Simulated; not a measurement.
Here is a job for the program.
Input:
```yaml
crystal:
  periodic: [false, false, false]
  atoms:
    - {symbol: Si, position_ang: [-0.00000000, -0.00000000, -0.52212322]}
    - {symbol: N, position_ang: [0.00000000, 0.00000000, 1.04424644]}
basis:
  gaussian:
    orbitals: 6-31G*
hamiltonian:
  xc: r2scan
magnetization: {spin_polarized: false, initial_magnetization: 1}
```

### Question
What total energy does the program with R2SCAN/6-31G* give?

### Answer
-344.0401 Eh

### Question
Predict the number of basis functions from R2SCAN/6-31G*.

### Answer
34
